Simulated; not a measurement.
Reactions of B$_{2}$FH$_{3}$O$_{2}$ (`OBB(O)F`).

Computed with an electronic-structure code on PBE0-D4/def2-TZVP structures; ΔE is electronic, products minus reactants. CBS: MP2 limit from def2 TZ/QZ plus the TZ coupled-cluster correction, frozen cores. This one scheme is used for every species. Functionals use def2-TZVPP. For Ga outer-core shells are correlated without core-valence functions, which leaves a few kJ/mol of doubt a bond. Scalar relativity is left out up to krypton. Each species was taken in one conformer, which may not be the lowest. Close contacts that the SMILES don't draw, and that count in the energies: Ga···O 2.21 Å in `OB[NH][GaH2]`.

```
                                          reaction  B2PLYP (kcal/mol)  ωB97X-V (kcal/mol)  ωB97M-V (kcal/mol)  r2SCAN-D4 (kcal/mol)  CCSD(T)/CBS(def2) (kcal/mol)
             `OBB(O)F` + ethanol → `CCOBO` + `OBF`              -42.5               -40.7               -41.9                 -42.0                         -41.0
`OBB(O)F` + `[NH2][GaH2]` → `OB[NH][GaH2]` + `OBF`              -31.1               -30.6               -32.1                 -31.7                         -31.0
   `OBB(O)F` + dimethylamine → `CN(C)B(O)F` + `BO`              -30.5               -29.6               -30.9                 -30.9                         -30.4
               `OBB(O)F` + `OCO` → `OBOCO` + `OBF`              -39.1               -37.5               -38.7                 -38.7                         -37.7
```

Largest T1 diagnostic: 0.014, for `OBB(O)F`.

Wall-clock times of runs on species here (5 to 13 atoms): PBE0-D4/def2-TZVPP single point (11 runs), 0.45 to 15 s each on 2 to 4 threads, plus one NVIDIA H100 GPU for one of the runs; PBE0-D4/def2-TZVP vibrational analysis (8 runs), 11 s to 2.4 min each on 2 to 4 threads, plus one NVIDIA H100 GPU for one of the runs. They ran on various AMD EPYC, Arm Neoverse and Intel Xeon processors (where recorded). Some hosts and some GPUs were shared, so the times are rough. The program was a development build.
